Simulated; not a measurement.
The gradient vanishes at this geometry of CH5NSi.

```xyz
8

C      0.7421    -0.2768    -0.1472
Si    -1.1174     0.0784     0.0623
N      1.5740     0.6113     0.2525
H      1.0634    -1.2349    -0.6061
H     -1.4284     0.2728     1.5099
H     -1.4786     1.3119    -0.6979
H     -1.9063    -1.0787    -0.4644
H      2.5511     0.3158     0.0911
```
Charge 0, spin multiplicity 1.

Q: Is this stationary point a minimum or a saddle point for PBE-D3(BJ)/def2-TZVP, restricted? Give the evidence from the Hessian.

A: First-order saddle, 96i cm⁻¹. Modes (cm⁻¹): 96i, 264, 470, 579, 700, 714, 878, 907, 910, 1107, 1158, 1350, 1604, 2165, 2179, 2184, 2881, 3285. The lowest imaginary mode moves mainly H6, H5, H7, H4. Stepping along it and relaxing lowers the energy by 0.63 kcal/mol: the bonds are kept (that point against this one: another conformation, H–Si–C–N torsions 0/121° against 60/180°), and the point group is then Cs (minimum). The finite-difference Hessian keeps the D3 coordination weights fixed. Another start of this set ends 26.3 kcal/mol lower than the final point (bonds 3 C–H, 1 C–Si, 2 H–N, 1 N–Si; Cs).
